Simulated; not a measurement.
All-electron atom: Rb II in [Ar] 3d9 4s2 4p6 5p1 (not the ground configuration). Method: Dirac Kohn-Sham, PBE, spin-unpolarised, spherical densities, point nucleus; open shells fill j = l - 1/2 first; computed with a radial shooting solver on a logarithmic mesh with Libxc functionals.

Unscreened Slater integrals over Kohn-Sham orbitals (cm^-1). Large and small components are both included. Empty in this configuration: 5p3/2.

integral          value
F0(5p1/2,5p1/2)   40942
F0(5p1/2,4p3/2)   52081
G2(5p1/2,4p3/2)  2916.9
F0(5p1/2,4p1/2)   52169
G0(5p1/2,4p1/2)  2300.1
F0(5p1/2,4s1/2)   52682
G1(5p1/2,4s1/2)  3347.3
F0(5p1/2,5p3/2)   40658
G2(5p1/2,5p3/2)   22175
F0(4p3/2,4p3/2)  124420
F2(4p3/2,4p3/2)   65367
F0(4p3/2,4p1/2)  125610
G2(4p3/2,4p1/2)   65924
F0(4p3/2,4s1/2)  132640
G1(4p3/2,4s1/2)   88898
F0(4p3/2,5p3/2)   51411
F2(4p3/2,5p3/2)   10744
G0(4p3/2,5p3/2)  2288.1
G2(4p3/2,5p3/2)  2899.3
F0(4p1/2,4p1/2)  126850
F0(4p1/2,4s1/2)  134140
G1(4p1/2,4s1/2)   90696
F0(4p1/2,5p3/2)   51497
G2(4p1/2,5p3/2)  2903.9
F0(4s1/2,4s1/2)  142980
F0(4s1/2,5p3/2)   52001
G1(4s1/2,5p3/2)  3446.2
F0(5p3/2,5p3/2)   40382
F2(5p3/2,5p3/2)   22055

Run time: the run behind this needed 0.16 s (wall time) on one thread (processor not recorded).
